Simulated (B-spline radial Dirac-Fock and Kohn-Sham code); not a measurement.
# Magnetic form factor of the 5f shell of Am⁷⁺

System: the Am⁷⁺ ion, 1s2 2s2 2p6 3s2 3p6 3d10 4s2 4p6 4d10 4f14 5s2 5p6 5d10 5f3 6s2 6p5.

Method: relativistic Hartree-Fock (Dirac-Fock) wave functions, averaged over the configuration. Computed with a radial finite-basis atomic code. ⟨j_K⟩ is the integral of the 5f radial density with the spherical Bessel function j_K(4πsr), s = sin θ/λ.

```csv
s (Å⁻¹),⟨j0⟩,⟨j2⟩,⟨j4⟩,⟨j6⟩,tabulated ⟨j0⟩
0,1.0000,0.0000,0.0000,0.0000,0.9997
0.05,0.9756,0.0097,0.0000,0.0000,0.9760
0.1,0.9059,0.0369,0.0006,0.0000,0.9081
0.15,0.8004,0.0761,0.0027,0.0001,0.8050
0.2,0.6725,0.1203,0.0076,0.0003,0.6795
0.25,0.5364,0.1621,0.0160,0.0010,0.5452
0.3,0.4046,0.1958,0.0280,0.0026,0.4142
0.35,0.2864,0.2180,0.0429,0.0053,0.2959
0.4,0.1873,0.2274,0.0592,0.0094,0.1958
0.45,0.1094,0.2251,0.0755,0.0149,0.1161
0.5,0.0519,0.2130,0.0902,0.0217,0.0568
0.6,-0.0115,0.1704,0.1110,0.0375,-0.0099
0.7,-0.0278,0.1194,0.1179,0.0531,-0.0276
0.8,-0.0203,0.0734,0.1122,0.0652,-0.0200
0.9,-0.0045,0.0382,0.0981,0.0722,-0.0043
1,0.0108,0.0147,0.0799,0.0739,0.0103
1.1,0.0221,0.0013,0.0611,0.0710,0.0205
1.2,0.0285,-0.0046,0.0438,0.0650,0.0264
1.4,0.0296,-0.0034,0.0179,0.0480,0.0308
1.6,0.0225,0.0038,0.0039,0.0306,–
```

Radial moments of the shell: ⟨r²⟩ = 1.340, ⟨r⁴⟩ = 2.975, ⟨r⁶⟩ = 10.13 in powers of bohr. Tabulated ⟨j0⟩: the fit in Brown, International Tables for Crystallography C, 4.4.5, itself from free-ion calculations whose configuration may differ.
